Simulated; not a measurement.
Consider the silylene formation by 1,1-elimination: `CS[SiH2]BO` → `CSBO` + `[SiH2]`.

Calculated with an electronic-structure code (gas phase, PBE0-D4/def2-TZVP geometries, no zero-point term in ΔE). CBS: MP2 limit from def2 TZ/QZ plus the TZ coupled-cluster correction, frozen cores. This one scheme is used for every species. DFT in def2-TZVPP. Each species was taken in one conformer, which may not be the lowest.

```tsv
species	PBE0 energy (Eh)
`CS[SiH2]BO`	-829.78050
`CSBO`	-539.21853
`[SiH2]`	-290.48646
```

(1) Work out ΔE.

Largest T1 diagnostic among the species: 0.014.

Results:

(1) ΔE = (-539.21853) + (-290.48646) − (-829.78050) = 0.07551 Eh = +198.3 kJ/mol. CCSD(T)/CBS gives +192.7 kJ/mol.

In def2-TZVPP, CCSD(T) changes the Hartree–Fock value by +16.6 kJ/mol (the triples alone add +4.8 kJ/mol) and MP2 changes it by +32.0 kJ/mol. From PBE to PBE0 (25 % exact exchange), in def2-TZVPP and without D4, ΔE moves by +6.6 kJ/mol. The D4 term adds +15.0 kJ/mol with B3LYP and +8.4 kJ/mol with PBE0; it sums over pairs of atoms, weighted by their polarisabilities, and B3LYP, whose exchange is more repulsive, gets the larger term.

B3LYP here is the variant with VWN-RPA as its local correlation; programs differ in this.

Wall times of runs on species here (3 to 12 atoms): PBE0-D4/def2-TZVPP single point (3 runs), 0.25 to 4.4 s each; PBE0-D4/def2-TZVP relaxation (3 runs), 1.3 to 86 s each. They ran on 2 to 4 threads of Arm Neoverse V1 or Arm Neoverse V2 (where recorded). Some hosts were shared, and the program was a development build.
